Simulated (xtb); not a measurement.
xtb input (GFN2-xTB):

```bash
xtb mol.xyz --gfn 2 --sp --chrg 0 --uhf 0
```
mol.xyz:
```
4

Li     1.28259061     0.02236053    -0.00513137
Cl    -0.03105679     1.77987029    -0.00668596
Li    -1.28259061    -0.02236053     0.00513137
Cl     0.03105679    -1.77987029     0.00668596
```

End of the output:

```
         :::::::::::::::::::::::::::::::::::::::::::::::::::::
         ::                     SUMMARY                     ::
         :::::::::::::::::::::::::::::::::::::::::::::::::::::
         :: total energy              -9.818708340533 Eh    ::
         :: gradient norm              0.013562945183 Eh/a0 ::
         :: HOMO-LUMO gap              4.501035212852 eV    ::
         ::.................................................::
         :: SCC energy                -9.835285533775 Eh    ::
         :: -> isotropic ES            0.090391132544 Eh    ::
         :: -> anisotropic ES          0.003619653630 Eh    ::
         :: -> anisotropic XC          0.000643150350 Eh    ::
         :: -> dispersion             -0.001928646894 Eh    ::
         :: repulsion energy           0.016577193242 Eh    ::
         :: add. restraining           0.000000000000 Eh    ::
         :: total charge              -0.000000000000 e     ::
         :::::::::::::::::::::::::::::::::::::::::::::::::::::

           -------------------------------------------------
          |                Property Printout                |
           -------------------------------------------------

    * Orbital Energies and Occupations

         #    Occupation            Energy/Eh            Energy/eV
      -------------------------------------------------------------
         1        2.0000           -1.0166004             -27.6631
         2        2.0000           -1.0145249             -27.6066
         3        2.0000           -0.4261228             -11.5954
         4        2.0000           -0.4225856             -11.4991
         5        2.0000           -0.4219132             -11.4808
         6        2.0000           -0.4198298             -11.4242
         7        2.0000           -0.4082424             -11.1088
         8        2.0000           -0.4057158             -11.0401 (HOMO)
         9                         -0.2403058              -6.5391 (LUMO)
        10                         -0.2130611              -5.7977
        11                         -0.1107077              -3.0125
        12                          0.0567157               1.5433
        13                          0.0630694               1.7162
        14                          0.0634326               1.7261
        15                          0.0634536               1.7267
        16                          0.0641928               1.7468
Note: The following floating-point exceptions are signalling: IEEE_UNDERFLOW_FLAG IEEE_DENORMAL
normal termination of xtb
        17                          0.0647764               1.7627
        18                          0.0654803               1.7818
        19                          0.0655910               1.7848
       ...                                ...                  ...
        26                          2.0758488              56.4867
      -------------------------------------------------------------
                  HL-Gap            0.1654100 Eh            4.5010 eV
             Fermi-level           -0.3230108 Eh           -8.7896 eV

     #   Z          covCN         q      C6AA      α(0)
     1   3 Li       2.346     0.599    32.303    17.190
     2  17 Cl       1.383    -0.599   119.463    16.722
     3   3 Li       2.346     0.599    32.303    17.190
     4  17 Cl       1.383    -0.599   119.463    16.722

 Mol. C6AA /au·bohr⁶  :        960.381131
 Mol. C8AA /au·bohr⁸  :      49548.801795
 Mol. α(0) /au        :         67.823311

Wiberg/Mayer (AO) data.
largest (>0.10) Wiberg bond orders for each atom

 ---------------------------------------------------------------------------
     #   Z sym  total        # sym  WBO       # sym  WBO       # sym  WBO
 ---------------------------------------------------------------------------
     1   3 Li   0.761 --     2 Cl   0.368     4 Cl   0.368
     2  17 Cl   0.751 --     1 Li   0.368     3 Li   0.368
     3   3 Li   0.761 --     4 Cl   0.368     2 Cl   0.368
     4  17 Cl   0.751 --     3 Li   0.368     1 Li   0.368
 ---------------------------------------------------------------------------

Topologies differ in total number of bonds
Writing topology from bond orders to xtbtopo.mol

molecular dipole:
                 x           y           z       tot (Debye)
 q only:        0.000       0.000      -0.000
   full:        0.000       0.000       0.000       0.000
molecular quadrupole (traceless):
                xx          xy          yy          xz          yz          zz
 q only:       13.811       0.539     -17.070      -0.044       0.076       3.259
  q+dip:       14.966       0.568     -17.614      -0.051       0.075       2.648
   full:       16.884       0.637     -19.647      -0.058       0.083       2.763

           -------------------------------------------------
          | TOTAL ENERGY               -9.818708340533 Eh   |
          | GRADIENT NORM               0.013562945183 Eh/α |
          | HOMO-LUMO GAP               4.501035212852 eV   |
           -------------------------------------------------

------------------------------------------------------------------------
------------------------------------------------------------------------
 total:
 SCF:
```
